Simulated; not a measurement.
Family: cubic cages (RGeO1.5)8. All species are isolated molecules in the gas phase. Each species was relaxed from one start; no search for lower structures was made at this level. Multiplicities of some members were assumed.

Level of theory: PBE-D3(BJ)/def2-SVP. All candidates: neutral, multiplicity 1.

```
Quantity          Value
-------------  --------
HOMO           -8.71 eV
dipole moment    0.00 D
HOMO–LUMO gap   4.22 eV
```

Question: Which member has these values?
A) (CF3GeO1.5)8 cube
B) (HGeO1.5)8 cube
C) (FGeO1.5)8 cube
D) (CH3GeO1.5)8 cube

Answer: C, (FGeO1.5)8 cube. The others give (CH3GeO1.5)8 cube: -6.36 eV, 0.00 D, 5.28 eV; (CF3GeO1.5)8 cube: -8.02 eV, 0.00 D, 5.08 eV; (HGeO1.5)8 cube: -6.95 eV, 0.00 D, 5.18 eV
